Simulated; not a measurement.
Reactions of C4H7N, SMILES `CC1=NC1C`.

Calculated with an electronic-structure code (gas phase, PBE0-D4/def2-TZVP geometries, no zero-point term in ΔE). CCSD(T)/CBS is the MP2 limit (def2-TZVPP, def2-QZVPP) plus CCSD(T) − MP2 in def2-TZVPP, frozen cores. This one scheme is used for every species. DFT in def2-TZVPP. B3LYP here is the variant with VWN-RPA as its local correlation; programs differ in this. Triplets are unrestricted, without spin–orbit coupling. Elements past krypton have def2 core potentials. For Y outer-core shells are correlated without core-valence functions, which leaves a few kJ/mol of doubt a bond. Each species was taken in one conformer, which may not be the lowest.

```
                                                          reaction  CCSD(T)/CBS(def2) (kcal/mol)
`CC1=NC1C` + `[OH][Y]([OH])[OH]` → `C[O][Y]([OH])[OH]` + `CC1=NC1`                          16.3
                        `CC1=NC1C` → `CC1=NC1` + `[CH2]` (triplet)                         107.1
                                          `CC1=NC1C` → `C=NC(=C)C`                         -11.6
                                           `CC1=NC1C` → `CC1CC1=N`                           2.6
                                          `CC1=NC1C` → `C=CC(C)=N`                             ?
                        `CC1=NC1C` → `CC1C=N1` + `[CH2]` (triplet)                             ?
                               `CC1=NC1C` + H₂S → `CC1N=C1S` + CH₄                           0.5
                                 `CC1=NC1C` + H₂ → `CC1=NC1` + CH₄                             ?
           `CC1=NC1C` + `C=C1C=CC=C1` → `CC=C1C=CC=C1` + `CC1C=N1`                           4.8
                                            `CC1=NC1C` → `CC=C=CN`                          -0.3
```

**Question.** Fill in the missing values. (Best estimate.)

**Answer.** The calculation gave: `CC1=NC1C` → `C=CC(C)=N`: -18.7 kcal/mol; `CC1=NC1C` → `CC1C=N1` + `[CH2]` (triplet): +112.1 kcal/mol; `CC1=NC1C` + H₂ → `CC1=NC1` + CH₄: -13.1 kcal/mol.

Largest T1 diagnostic: 0.014, for `[OH][Y]([OH])[OH]`.

Wall-clock times of runs on species here (2 to 15 atoms): PBE0-D4/def2-TZVPP single point (16 runs), 0.05 to 6.5 s each on 2 to 4 threads, plus one NVIDIA H100 GPU for one of the runs; PBE0-D4/def2-TZVP vibrational analysis (11 runs), 0.15 s to 2.9 min each on 2 to 4 threads, plus one NVIDIA H100 GPU for one of the runs. They ran on various AMD EPYC, Arm Neoverse and Intel Xeon processors (where recorded). Some hosts and some GPUs were shared, and the program was a development build.
